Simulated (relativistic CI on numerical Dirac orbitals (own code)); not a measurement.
**One change at a time: Bh LXXIX**

Base calculation: Dirac-Coulomb-Breit CI, orbitals from a KLI potential per configuration, model QED, unscaled Slater integrals.

Configurations in the expansion (outside the closed core [Ar]): 3d10 4s, 3d10 4p, 3d10 4d, 3d10 4f, 3d10 5s, 3d10 5p, 3d10 5d, 3d10 5f, 3d10 5g, 3d9 4s2, 3d9 4p2, 3d8 4s 4p2, 3d10 6s, 3d9 4p 4d, 3d9 4s 4p, 3d10 6p, 3d8 4s 4d2, 3d9 4p 4f, 3d10 6d, 3d10 6f, 3d9 4d2, 3d8 4s 4f2, 3d9 4d 4f, 3d9 4s 4d, 3d10 7s, 3d9 4f2, 3d9 4s 4f, 3d10 8s, 3d8 4s2 4p, 3d8 4s2 4d, 3d9 4s 5s, 3d8 4s2 4f, 3d9 4s 5p, 3d8 4s 4p 4d, 3d9 4s 5d, 3d8 4s 4p 4f. Levels of other configurations are missing.

Variants: (1) QED terms removed. Shifts of the energy above 3d10 4s 2S_1/2, in eV, for the lowest level and the first level of each name with at least 55 % of one term (blank where a level changes its place among those of its configuration and J or its character, or is not in the variant):

```tsv
Level	Base	Δ(1)
3d10 4s 2S_1/2	0.00	0.00
3d10 4p 2P°_1/2	195.56	+5.38
3d10 4p 2P°_3/2	945.18	+5.46
3d10 4d 2D_3/2	1211.96	+7.10
3d10 4d 2D_5/2	1352.71	+6.84
3d10 4f 2F°_5/2	1625.10	+7.20
3d10 4f 2F°_7/2	1669.88	+7.05
3d10 5s 2S_1/2	2851.85	+3.67
3d10 5p 2P°_1/2	2946.59	+6.20
3d10 5p 2P°_3/2	3304.52	+6.21
3d10 5d 2D_3/2	3434.07	+7.01
3d10 5d 2D_5/2	3503.70	+6.88
3d10 5f 2F°_5/2	3626.34	+7.07
3d9 4s2 2D_5/2	3636.24	-7.04
3d10 5f 2F°_7/2	3650.99	+6.99
3d10 5g 2G_7/2	3718.93	+7.00
3d10 5g 2G_9/2	3730.37	+6.96
3d9 4s2 2D_3/2	4018.96	-7.80
3d9 4s 4p 4F°_3/2	4189.74	-2.44
3d10 6s 2S_1/2	4281.99	+5.16
3d10 6p 2P°_1/2	4334.80	+6.54
3d10 6p 2P°_3/2	4533.28	+6.53
```

At this charge energies of transitions that change n are usually good to better than 1 %, and those within a shell (Δn = 0) to a few per cent.

Ionisation energy from the two ground configurations alone: base 7144.52 eV; QED terms removed 7151.59 eV. The NIST ASD value (theoretical) is 7140 eV.

LS names give the leading component of a level, which can be under half, so a name can repeat, a term be missing and a line seem to break the LS rules.

Time and hardware: of two timed runs behind this, the shorter needed 3.4 s of wall time and the longer 5.2 s, on one thread (processor not recorded).
